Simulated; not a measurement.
Two members of one family (Series [Ni(II)(NH3)5X]) that differ in charge, which shifts all levels, computed with an electronic-structure code in the gas phase. HOMO and LUMO are taken over both spins. Names give formal oxidation states. The structures are stationary points that may keep the symmetry of their start. Remarks come from the PBE and PBE0 runs and from stability tests at other levels; not every state was tested.

First: [Ni(NCS)(NH3)5]+ (triplet, charge 1, PBE-D4/def2-SVP geometry).

```xyz
24

Ni    0.044   -0.025    0.145
N     0.800    1.427   -1.155
C     0.372    1.498   -2.286
S    -0.269    1.501   -3.766
N    -0.623   -1.455    1.596
H    -0.645   -2.428    1.254
H    -1.573   -1.277    1.955
H    -0.023   -1.481    2.434
N    -1.226   -0.873   -1.371
H    -1.004   -1.833   -1.677
H    -1.129   -0.292   -2.232
H    -2.237   -0.895   -1.174
N     1.375    0.973    1.529
H     1.003    1.509    2.328
H     1.704    1.667    0.835
H     2.216    0.500    1.891
N    -1.462    1.439    0.591
H    -1.062    2.248    0.089
H    -1.630    1.749    1.559
H    -2.399    1.305    0.182
N     1.695   -1.207   -0.545
H     2.184   -0.487   -1.101
H     1.503   -1.976   -1.203
H     2.386   -1.584    0.121
```

```tsv
level	HOMO (eV)	LUMO (eV)	gap (eV)
PBE-D4/def2-SVP	-7.74	-5.99	1.75
PBE-D4/def2-TZVP	-8.06	-6.47	1.59
B3LYP-D4/6-31G	-8.62	-3.79	4.83
PBE0-D4/def2-SVP	-8.95	-4.09	4.86
PBE0-D4/def2-TZVP	-9.17	-4.51	4.67
```

Metal–donor distances: 6 × N 2.09 to 2.16 Å. Remarks: restricted SCF unstable in HF (singlet).

Second: [Ni(NCMe)(NH3)5]2+ (triplet, charge 2, PBE-D4/def2-SVP geometry).

```xyz
27

Ni    0.0752    0.5992   -0.0204
N    -0.1541   -1.4447    0.0788
C    -0.3046   -2.6062    0.1121
C    -0.4908   -4.0423    0.1536
H    -0.8500   -4.4105   -0.8301
H    -1.2387   -4.3101    0.9282
H     0.4672   -4.5470    0.3942
N     0.2816    2.7349   -0.1434
H     0.8200    3.0652   -0.9603
H     0.7563    3.1647    0.6657
H    -0.6161    3.2405   -0.2080
N     1.8674    0.3271   -1.1939
H     1.8623    0.7439   -2.1388
H     2.0456   -0.6773   -1.3532
H     2.7390    0.6800   -0.7666
N    -1.7028    0.8380    1.1826
H    -1.6531    1.5418    1.9356
H    -1.9405   -0.0445    1.6620
H    -2.5596    1.0850    0.6621
N     1.2747    0.5171    1.7758
H     1.6366   -0.4399    1.9144
H     0.7714    0.7263    2.6528
H     2.1112    1.1212    1.8131
N    -1.1225    0.5633   -1.8179
H    -1.9883    0.0162   -1.6870
H    -0.6495    0.0926   -2.6049
H    -1.4380    1.4658   -2.2066
```

Estimate how these quantities change from the first to the second (second minus first).


```csv
level,Δ HOMO (eV),Δ LUMO (eV),Δ gap (eV)
PBE-D4/def2-SVP,-4.38,-3.92,0.45
PBE-D4/def2-TZVP,-4.37,-3.85,0.52
B3LYP-D4/6-31G,-4.74,-3.34,1.40
PBE0-D4/def2-SVP,-5.56,-3.49,2.07
PBE0-D4/def2-TZVP,-5.53,-3.46,2.07
```

Metal–donor distances: 6 × N 2.06 to 2.16 Å. Remarks: restricted SCF unstable in HF (singlet).

Wall time of the runs with 24 to 27 atoms in the input: PBE-D4/def2-SVP single point (2 runs), 8.5 s each; B3LYP-D4/6-31G single point (2 runs), 9 to 11 s each; PBE0-D4/def2-SVP single point (2 runs), 16 to 17 s each; PBE-D4/def2-TZVP single point (4 runs), 16 to 54 s each; PBE-D4/def2-SVP relaxation (2 runs), 32 s to 2.4 min each; PBE0-D4/def2-TZVP single point (4 runs), 62 s to 4 min each. They ran on 4 threads of Arm Neoverse V1. Launch command: `dft run in.yaml --threads 4 --pin off --events-out ev --progress --plain --max-ram 9574MiB`. The times give a sense of scale, and aren't a controlled comparison. The hosts were shared, and the program was a development build.
